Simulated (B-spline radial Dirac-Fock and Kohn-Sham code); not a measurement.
X-ray emission lines of Cf⁴⁵⁺

System: Cf⁴⁵⁺, [Kr] 4d10 4f7.

The computed values come from an atomic code on a B-spline grid: multi-electron Dirac-Fock with separately optimised hole states, Breit and Lamb-shift corrections added in first order. A line energy is the difference of two single-hole energies; the list is a selection of electric-dipole transitions between resolved j subshells. Electron correlation is not included.

```
 line  energy (keV)  wavelength (Å)
 Kβ2'       133.881        0.092608
Kβ2''       133.512        0.092864
  Kβ1       129.876        0.095464
  Kβ3       128.633        0.096386
  Kα1       115.046         0.10777
  Kα2       109.841         0.11288
  Lγ3        24.949         0.49695
  Lγ2        24.580         0.50442
  Lγ1        24.336         0.50946
  Lγ5        23.482         0.52800
  Lβ3        20.944         0.59199
  Lβ1        20.662         0.60005
  Lβ4        19.701         0.62931
  Lβ2        19.200         0.64574
 Lβ15        19.131         0.64808
   Lη        18.383         0.67446
  Lβ6        18.276         0.67838
  Lα1        15.697         0.78986
  Lα2        15.457         0.80212
   Lℓ        13.178         0.94087
M1-N3        5.6573          2.1916
M2-N4        5.5437          2.2365
M1-N2        5.2879          2.3447
M2-N1        4.6890          2.6441
   Mγ        4.3709          2.8366
M3-N4        4.3016          2.8823
M3-N1        3.4469          3.5970
M4-N3        3.3778          3.6706
  Mζ1        3.1378          3.9513
  Mζ2        3.0085          4.1212
```
